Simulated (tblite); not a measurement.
Start geometry of `CC=C=CC(F)(F)F` from a force field or distance geometry (Å):
```
atom  x, y, z in Å
C1    -1.495    1.363   -1.043
C2    -1.156   -0.078   -1.138
C3    -0.215   -0.669   -0.423
C4     0.703   -1.240    0.269
C5     1.718   -0.565    1.126
F6     1.151    0.213    2.074
F7     2.541    0.235    0.384
F8     2.517   -1.457    1.762
H9    -2.548    1.475   -0.751
H10   -0.890    1.892   -0.303
H11   -1.366    1.841   -2.018
H12   -1.724   -0.683   -1.834
H13    0.759   -2.327    0.278
```

Problem. What comes out of this run: GFN2-xTB geometry optimisation, gas phase in tblite 0.8.0?

Solution. 
```
atom  x, y, z in Å
C1    -1.7302    1.2718   -1.0464
C2    -0.8836    0.0527   -1.2334
C3    -0.2188   -0.5277   -0.2881
C4     0.4718   -1.0828    0.6633
C5     1.8752   -0.6624    0.9730
F6     1.9359    0.1541    2.0461
F7     2.4677   -0.0032   -0.0323
F8     2.6625   -1.7120    1.2644
H9    -2.7547    1.0599   -1.3492
H10   -1.7215    1.5951   -0.0094
H11   -1.3522    2.0778   -1.6738
H12   -0.8454   -0.3579   -2.2341
H13    0.0889   -1.8650    1.3016
```

The energy falls by 2.105 eV over 82 L-BFGS steps, the largest force on an atom goes from 3.24 to 0.009 eV/Å, and the atoms move by 0.681 Å rms after alignment. The bond that changes most is C2=C3 (outer carbon of cumulated double bonds to central carbon of cumulated double bonds), which shortens by 0.028 Å. Bonds longer at the end by more than 0.005 Å: 3 of 12; shorter: 6. Among the angles that change most is C3–C4–C5, from 126.6° to 122.0°. Among the dihedrals that turn most is C3–C4–C5–F6, from 57° to 101°. Rotational constants go from 4227, 1082, 1026 to 4538, 1026, 1003 MHz. The orientation of the end geometry is arbitrary; only internal coordinates are fixed.

Its GFN2-xTB frequencies are all real (lowest 16 cm⁻¹).

The numbers are calculated, not measured.
